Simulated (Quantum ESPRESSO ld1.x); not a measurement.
Results of a calculation; reference values are marked as such.
Rn IV, 83 electrons, occupied as [Hg] 6p3. Level of theory: Dirac Kohn-Sham, PW91, spin-unpolarised, spherical densities, point nucleus; open shells fill j = l - 1/2 first (ld1.x of Quantum ESPRESSO 7.5).

X-ray form factor f0, the Fourier transform of the density (f0(0) = 83):

sin(theta)/lambda (1/angstrom),f0 (electrons)
0.05,82.138
0.1,79.750
0.15,76.321
0.2,72.396
0.25,68.393
0.3,64.547
0.4,57.623
0.5,51.692
0.6,46.613
0.8,38.536
1,32.385
1.25,26.326
1.5,21.703
2,16.166

Run time: the calculation behind this needed 0.87 s on one thread (processor not recorded).
